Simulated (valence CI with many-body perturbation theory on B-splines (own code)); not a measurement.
# Forbidden lines of Ds⁴⁺

Computed by valence CI with perturbative core correlation (CI+MBPT): six valence electrons over a frozen Dirac-Fock core [Rn] 5f14, radial functions for each j: 7 s, 7 p, 8 d, 6 f, 4 g, 1 h, with the one-electron correlation potential Σ1 (screened to all orders), the two-electron term Σ2, the three-electron term Σ3, Breit, model QED; selected single and double excitations, second order for the rest, scaled by the run's own slope (own B-spline code, finite nucleus).

No measured spectrum was set against this ion. As an estimate, terms of the open shell hold to 2 to 4 % of their energy, and close levels can change places; different configurations can be misplaced against each other by 1,000 to 8,000 cm⁻¹. Among the levels kept, up to 1700 cm⁻¹ of a level comes from second order outside the variational space, and about a tenth of that is noise between levels of different J, which matters for small intervals. Only levels of the ground parity were solved; by the run's estimate the other parity begins above the list, which can be wrong where configurations are misplaced. The start configuration was taken from a lighter ion of the sequence.

Lines 51 to 100 of 119 in falling wavelength, among levels below 44284 cm⁻¹, chosen from the decays that carry over 1 % of a level's rate. Wavelengths and rates use the calculated energies, so an error of 2000 cm⁻¹ moves a line at 5171 Å by 10 % and its rate by three times that or more. Electric multipoles are in the length gauge, E1 and E2 with the static RPA response of the core. S is in atomic units (e²a₀⁴ for E2 and M2, e²a₀⁶ for E3), for M1 in squared Bohr magnetons. Weak lines are less certain than strong ones. Lines between different terms over intervals too small for the method are left out, as are lines whose strength nearly cancels. Where a level lies close to another of its J and parity, the split of strength between their lines is uncertain. The highest levels of a list are the least certain.

Levels are named by their leading jj configuration (3d3/2^4 stands for four electrons in 3d with j = 3/2), which in mixed levels can hold well under half, so a name can repeat and another be missing. Letters in brackets count levels of one name in rising energy.

```
λ vac (Å)                         Upper                      Lower  Type   A (s⁻¹)  S (a.u.)
     5171  (6d3/2^3 6d5/2^2 7s) J=4 [b]  (6d3/2^3 6d5/2^3) J=3 [b]    M1  1.85e+00  8.52e-02
     5107  (6d3/2^3 6d5/2^2 7s) J=3 [a]  (6d3/2^3 6d5/2^3) J=3 [a]    M1  1.33e+01  4.60e-01
     5040     (6d3/2^3 6d5/2^3) J=4 [a]      (6d3/2^4 6d5/2^2) J=4    M1  1.47e+02  6.28e+00
     5039     (6d3/2^3 6d5/2^3) J=3 [b]      (6d3/2^4 6d5/2^2) J=2    M1  2.82e+00  9.36e-02
     5022      (6d3/2^3 6d5/2^2 7s) J=5  (6d3/2^3 6d5/2^3) J=4 [a]    M1  1.41e+00  7.29e-02
     4982      (6d3/2^3 6d5/2^2 7s) J=1     (6d3/2^4 6d5/2 7s) J=2    M1  1.03e+02  1.41e+00
     4963         (6d3/2^2 6d5/2^4) J=0  (6d3/2^3 6d5/2^3) J=1 [a]    M1  3.30e+02  1.50e+00
     4954      (6d3/2^3 6d5/2^2 7s) J=2  (6d3/2^3 6d5/2^3) J=3 [a]    M1  1.16e+01  2.61e-01
     4793        (6d3/2^4 6d5/2 7s) J=2      (6d3/2^4 6d5/2^2) J=4    E2  1.08e+00  1.22e+01
     4636  (6d3/2^3 6d5/2^2 7s) J=3 [b]     (6d3/2^4 6d5/2 7s) J=2    M1  2.43e+01  6.27e-01
     4540     (6d3/2^3 6d5/2^3) J=4 [b]  (6d3/2^3 6d5/2^3) J=3 [a]    M1  1.82e+00  5.67e-02
     4469     (6d3/2^3 6d5/2^3) J=2 [c]  (6d3/2^3 6d5/2^3) J=1 [a]    M1  2.17e+01  3.59e-01
     4426  (6d3/2^3 6d5/2^2 7s) J=3 [b]  (6d3/2^3 6d5/2^3) J=4 [a]    M1  1.93e+01  4.34e-01
     4421     (6d3/2^3 6d5/2^3) J=1 [b]      (6d3/2^4 6d5/2^2) J=0    M1  6.10e+01  5.87e-01
     4408            (6d3/2^4 7s^2) J=0  (6d3/2^3 6d5/2^3) J=1 [a]    M1  3.78e+01  1.20e-01
     4393     (6d3/2^3 6d5/2^3) J=2 [a]     (6d3/2^4 6d5/2 7s) J=3    M1  1.78e+01  2.79e-01
     4376  (6d3/2^3 6d5/2^2 7s) J=4 [b]  (6d3/2^3 6d5/2^3) J=4 [a]    M1  9.99e+01  2.79e+00
     4304     (6d3/2^3 6d5/2^3) J=2 [c]  (6d3/2^3 6d5/2^3) J=3 [a]    M1  2.94e+01  4.34e-01
     4282     (6d3/2^3 6d5/2^3) J=3 [b]      (6d3/2^4 6d5/2^2) J=4    M1  7.05e+01  1.44e+00
     4232      (6d3/2^3 6d5/2^2 7s) J=5  (6d3/2^3 6d5/2^3) J=3 [a]    E2  2.71e-01  3.62e+00
     4031      (6d3/2^3 6d5/2^2 7s) J=1  (6d3/2^3 6d5/2^3) J=3 [a]    E2  3.11e+00  8.85e+00
     4030     (6d3/2^3 6d5/2^3) J=2 [a]      (6d3/2^4 6d5/2^2) J=2    M1  1.15e+02  1.39e+00
     3851     (6d3/2^3 6d5/2^3) J=3 [c]     (6d3/2^4 6d5/2 7s) J=3    M1  4.72e+01  6.99e-01
     3761         (6d3/2^3 6d5/2^3) J=5      (6d3/2^4 6d5/2^2) J=4    M1  3.48e+01  7.55e-01
     3761         (6d3/2^3 6d5/2^3) J=5      (6d3/2^4 6d5/2^2) J=4    E2  9.86e-01  7.29e+00
     3719     (6d3/2^3 6d5/2^3) J=2 [b]     (6d3/2^4 6d5/2 7s) J=3    M1  1.23e+02  1.17e+00
     3569     (6d3/2^3 6d5/2^3) J=3 [c]      (6d3/2^4 6d5/2^2) J=2    M1  2.22e+00  2.62e-02
     3491     (6d3/2^3 6d5/2^3) J=1 [b]      (6d3/2^4 6d5/2^2) J=2    M1  1.47e+01  6.97e-02
     3491     (6d3/2^3 6d5/2^3) J=1 [b]      (6d3/2^4 6d5/2^2) J=2    E2  2.13e+00  2.96e+00
     3455     (6d3/2^3 6d5/2^3) J=2 [b]      (6d3/2^4 6d5/2^2) J=2    M1  1.31e+01  1.00e-01
     3429         (6d3/2^3 6d5/2^3) J=6      (6d3/2^4 6d5/2^2) J=4    E2  3.14e-03  1.73e-02
     3382  (6d3/2^3 6d5/2^2 7s) J=4 [a]     (6d3/2^4 6d5/2 7s) J=3    M1  4.30e+01  5.55e-01
     3317  (6d3/2^3 6d5/2^2 7s) J=3 [a]     (6d3/2^4 6d5/2 7s) J=3    M1  4.11e+00  3.90e-02
     3317  (6d3/2^3 6d5/2^2 7s) J=3 [a]     (6d3/2^4 6d5/2 7s) J=3    E2  7.85e-01  1.97e+00
     3252      (6d3/2^3 6d5/2^2 7s) J=2     (6d3/2^4 6d5/2 7s) J=3    M1  8.05e+00  5.13e-02
     3202         (6d3/2^3 6d5/2^3) J=0      (6d3/2^4 6d5/2^2) J=2    E2  6.49e+00  1.95e+00
     3185      (6d3/2^3 6d5/2^2 7s) J=1      (6d3/2^4 6d5/2^2) J=0    M1  3.22e+00  1.16e-02
     3172     (6d3/2^3 6d5/2^3) J=3 [c]      (6d3/2^4 6d5/2^2) J=4    M1  5.23e+00  4.33e-02
     3172     (6d3/2^3 6d5/2^3) J=3 [c]      (6d3/2^4 6d5/2^2) J=4    E2  4.16e+00  8.34e+00
     3163  (6d3/2^3 6d5/2^2 7s) J=4 [a]      (6d3/2^4 6d5/2^2) J=2    E2  1.39e+00  3.54e+00
     3106  (6d3/2^3 6d5/2^2 7s) J=3 [a]      (6d3/2^4 6d5/2^2) J=2    M1  1.31e+01  1.02e-01
     3068     (6d3/2^3 6d5/2^3) J=4 [b]     (6d3/2^4 6d5/2 7s) J=3    M1  1.81e+01  1.74e-01
     3049      (6d3/2^3 6d5/2^2 7s) J=2      (6d3/2^4 6d5/2^2) J=2    M1  1.58e+01  8.28e-02
     2974         (6d3/2^2 6d5/2^4) J=0      (6d3/2^4 6d5/2^2) J=2    E2  6.33e+00  1.32e+00
     2959     (6d3/2^3 6d5/2^3) J=2 [c]     (6d3/2^4 6d5/2 7s) J=3    M1  4.18e+01  2.01e-01
     2925      (6d3/2^3 6d5/2^2 7s) J=5     (6d3/2^4 6d5/2 7s) J=3    E2  3.93e-01  8.25e-01
     2887     (6d3/2^3 6d5/2^3) J=4 [b]      (6d3/2^4 6d5/2^2) J=2    E2  4.70e-01  7.58e-01
     2847  (6d3/2^3 6d5/2^2 7s) J=4 [a]      (6d3/2^4 6d5/2^2) J=4    M1  2.93e+01  2.25e-01
     2847  (6d3/2^3 6d5/2^2 7s) J=4 [a]      (6d3/2^4 6d5/2^2) J=4    E2  6.28e+00  9.43e+00
     2801  (6d3/2^3 6d5/2^2 7s) J=3 [a]      (6d3/2^4 6d5/2^2) J=4    E2  4.91e+00  5.29e+00
```

The run behind this took 45 min (wall time) on one thread of Intel Xeon at 2.3 GHz. The host was shared, so the time is rough.
